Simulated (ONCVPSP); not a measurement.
# Scattering properties, ONCV potential for Np

neptunium, optimised norm-conserving Vanderbilt (ONCV), made with ONCVPSP 4.0.1 (PBEsol, scalar-relativistic). Core [Rn], reference 5f4 6d1.5 7s1.5. Waves: 7s: rc 3.50 bohr, ncon 4, nbas 8, qcut 1.8 1/bohr, 2 projectors, debl 1.1 Ha; p scattering state at 0.03 Ha: rc 4.05 bohr, ncon 4, nbas 9, qcut 2.1 1/bohr, 2 projectors, debl 0.8 Ha; 6d: rc 4.00 bohr, ncon 4, nbas 9, qcut 3.1 1/bohr, 3 projectors, debl 3.6 Ha; 5f: rc 1.85 bohr, ncon 3, nbas 7, qcut 10.4 1/bohr, 2 projectors, debl 0.9 Ha. Local part: polynomial inside 1.30 bohr (lpopt 5, dvloc0 0 Ha). Core correction: none.

In the p channel the program set the typed energies aside and used 0.050, 0.850 Ha.

The phase is arctan(r·R′/R) of the radial function R(r), unwrapped; energies in Ha, scanned from -2 to 5 Ha. A pole is an energy at which the radial function vanishes at the test radius. The pseudo phase is shifted by a multiple of π to meet the all-electron one at the reference energy, and phase errors are pseudo minus all-electron; the curves can meet again beyond the range given. Levels narrower than the energy grid can be missing from the lists of poles. Where the grid stepped over a known ghost or core level, its pole and its step of π were put in at the level’s energy.

| channel | radius (bohr) | reference energy (Ha) | poles, all-electron | poles, pseudo | unbroken range about the reference energy with phases within 0.05 rad | phase error 1 Ha above the reference energy (rad) |
| --- | --- | --- | --- | --- | --- | --- |
| s | 3.55 | -0.15 | -1.81, 0.52, 3.20 | -0.47, 0.52, 2.84 | -0.4 to 1.5 | -0.000 |
| p | 4.12 | 0.05 | -0.86, 0.65, 2.65 | 0.64, 2.51, 4.98 | -0.8 to 1.3 | +0.004 |
| d | 4.07 | -0.08 | 0.07, 1.45, 3.71 | 0.12, 1.98, 3.69 | -0.1 to 0.1 | +2.580 |
| f | 1.88 | -0.14 | 0.37 | 0.37 | the whole range | +0.000 |

Note: ghosts flagged at negative energy: s at -226.0 eV, s at -12.8 eV, p at -153.9 eV (a further GHOST(-) flag falls on a real empty level of the atom); GHOST(+) flagged for p at 20.6 eV, d at 53.7 eV, d at 197.2 eV. A true bound ghost makes a file unfit for plane-wave use.

Phases in the p channel:

```tsv
E (Ha)	all-electron	pseudo
-1.98	1.424	-1.715
-1.62	1.403	-1.734
-1.26	1.368	-1.763
-0.90	1.114	-1.812
-0.54	-1.905	-1.923
-0.18	-2.434	-2.447
0.18	-4.355	-4.357
0.54	-4.669	-4.672
0.90	-4.809	-4.809
1.26	-5.105	-5.079
1.62	-7.379	-7.332
1.98	-7.723	-7.727
2.34	-7.809	-7.823
2.70	-7.860	-7.889
3.06	-7.911	-7.985
3.42	-7.996	-8.620
3.78	-8.449	-10.759
4.14	-10.704	-10.902
4.50	-10.888	-10.954
4.86	-10.944	-10.986
```

The phases are scanned on a grid, which can step over a narrow ghost, so a range of agreement may be shorter than given.

Cost: the ONCVPSP run behind this took 8.9 s of wall time on one thread (processor not recorded).
